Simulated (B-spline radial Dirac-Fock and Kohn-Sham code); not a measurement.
# EELS cross sections of the Hs N7 edge

System: neutral hassium in the configuration [Rn] 5f14 6d6 7s2 (predicted ground configuration). The computed values come from a B-spline atomic structure program: the first Born approximation with generalised oscillator strengths from a Dirac-Hartree-Slater potential (longitudinal and transverse terms; continuum final states only, so no white lines or fine structure). The edge is taken at 844.7 eV (orbital energy of the model).

Edge shape dσ/dE in barn per eV:

```
E − edge (eV)  60 kV, 20 mrad  120 kV, 50 mrad  200 kV, 20 mrad
            1           0.773            0.947            0.639
            3           0.853             1.07            0.709
            6           0.938             1.24            0.791
           10            1.04             1.55            0.906
           15            1.16             2.01             1.06
           20            1.26             2.37             1.18
           30            1.51             2.85             1.41
           40            2.28             3.84             2.07
           50            4.15             6.14             3.64
           65            10.8             14.3             9.28
           80            23.2             29.6             19.8
          100            39.0             49.8             33.6
          125            45.8             59.3             39.9
          150            43.5             57.4             38.4
          200            35.8             49.0             32.4
          250            29.3             41.6             27.2
          300            24.3             35.9             23.2
```

For the first setting the maximum lies 125 eV above the edge, a delayed edge: the centrifugal barrier keeps slow electrons of high angular momentum away from the core. The intensity 300 eV above the edge is 53 % of the maximum.
